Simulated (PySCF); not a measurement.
Si(F)2(Me)2 (C2H6F2Si), SMILES C[Si](C)(F)F. Heavy atoms are numbered as in [CH3:1][Si:2]([CH3:3])([F:4])[F:5]. Hydrogens are named by the atom that carries them.

The structure is a stationary point at ωB97X-D3(BJ)/def2-SVP.

The numbers are results of PBE/def2-TZVP in PySCF, not measurements.

ESP charges are fitted to the potential on shells at 1.4 to 2.0 van der Waals radii. Atomic charges (e), one atom of each kind:

```
atom        IAO  Löwdin  meta-Löwdin  ESP fit  Mulliken
--------  -----  ------  -----------  -------  --------
C1 (CH3)  -0.79   -0.43        -0.64    -0.84       [?]
Si2        1.57   -0.02         1.40     1.10       [?]
F4        -0.52    0.02        -0.48    -0.34       [?]
H on C1    0.17    0.14         0.14     0.21       [?]
```

What belongs in the gaps? (Estimate from the structure and the level; the computed values follow.)


- C1 (CH3), Mulliken: -0.48
- Si2, Mulliken: 0.72
- F4, Mulliken: -0.30
- H on C1, Mulliken: 0.14

Give the Mayer and Wiberg (Löwdin basis) orders of the bonds. (The exact figures need the calculation; the answer reports its results.)


```csv
bond,Mayer,Wiberg
C1–Si2,1.02,1.20
Si2–C3,1.02,1.20
Si2–F4,1.13,1.68
Si2–F5,1.13,1.68
```
